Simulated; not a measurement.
Results of a calculation; reference values are marked as such.
Ga3+, 28 electrons, occupied as [Ar] 3d10.

Code: a radial shooting solver on a logarithmic mesh with Libxc functionals. Model: non-relativistic Kohn-Sham, LDA (Slater exchange, Perdew-Wang correlation), spin-polarised, spherical densities, point nucleus.

Energy parts (eV):
total: -52237.657
kinetic: 52186.668
electron-nucleus: -124197.819
Hartree: 21709.115
exchange-correlation: -1935.621

Orbitals (lengths in bohr, moments of r in powers of bohr):
\begin{tabular}{lrrr}
orbital & occ. & eigenvalue (eV) & <r^4> \\ \hline
1s & 2 & -10106.83 & 0.00002739 \\
2s & 2 & -1263.250 & 0.005813 \\
2p & 6 & -1124.335 & 0.004119 \\
3s & 2 & -176.1316 & 0.4203 \\
3p & 6 & -131.0283 & 0.5326 \\
3d & 10 & -53.2149 & 1.482 \\
\end{tabular}

The highest occupied level is 3d at -53.215 eV. The electron density at the nucleus is 2.032e+04 e/bohr^3. Summed over all electrons, <r^2> = 12.59 bohr^2, which gives a Langevin (diamagnetic) susceptibility term of -9.97 x 10^-6 cm^3/mol. Virial ratio -V/T = 2.00098. The density falls to 0.001 e/bohr^3 at r = 2.57 bohr.

Run time: the calculation behind this took 0.24 s of wall time on one thread (processor not recorded).
